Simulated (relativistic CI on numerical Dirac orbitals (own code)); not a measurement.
**Slater and spin-orbit integrals, Cm⁶⁴⁺**

Method of calculation: Dirac-Coulomb-Breit CI, KLI orbitals optimised for each configuration, model QED (radiative potential, 1s self-energy scaled to tabulated hydrogen-like ionisation energies), unscaled Slater integrals (own radial code, finite nucleus).

Slater integrals F^k, G^k are unscaled and averaged over j, outside the closed core [Ar] 3d10; ζ comes from projecting the Hamiltonian with its Breit term on Σ l·s of the shell.

- 4s2 4p2: F^2(4p,4p) = 356660, ζ(4p) = 2.1311e+06 cm⁻¹; <r>(4p) = 0.2803, <r^2>(4p) = 0.0894 (bohr units).
- 4s2 4p 4d: ζ(4p) = 2.1329e+06, F^2(4p,4d) = 353450, G^1(4p,4d) = 431260, G^3(4p,4d) = 277580, ζ(4d) = 255150 cm⁻¹; <r>(4p) = 0.2803, <r^2>(4p) = 0.08944, <r>(4d) = 0.2781, <r^2>(4d) = 0.08865 (bohr units).
- 4s 4p3: F^2(4p,4p) = 356660, G^1(4s,4p) = 466000, ζ(4p) = 2.1299e+06 cm⁻¹; <r>(4s) = 0.2691, <r^2>(4s) = 0.08176, <r>(4p) = 0.2803, <r^2>(4p) = 0.0894 (bohr units).

Averages of the first 10 configurations, taken without configuration mixing, which lowers the lowest level and can move excited configurations by several eV; other configurations of the list can lie among them:

| Configuration | Parity | States | Average energy above the lowest level (eV) |
| --- | --- | --- | --- |
| 4s2 4p2 | even | 15 | 527.6 |
| 4s2 4p 4d | odd | 60 | 948.7 |
| 4s 4p3 | odd | 40 | 955.5 |
| 4s2 4d2 | even | 45 | 1374.4 |
| 4p4 | even | 15 | 1399.4 |
| 4s2 4p 4f | even | 84 | 1250.0 |
| 4s 4p2 4d | even | 300 | 1369.6 |
| 4s2 4f2 | even | 91 | 1974.6 |
| 4s 4p2 4f | odd | 420 | 1671.2 |
| 4p2 4d2 | even | 675 | 2218.4 |

Time and hardware: the calculation behind this took 0.68 s on one thread (processor not recorded).
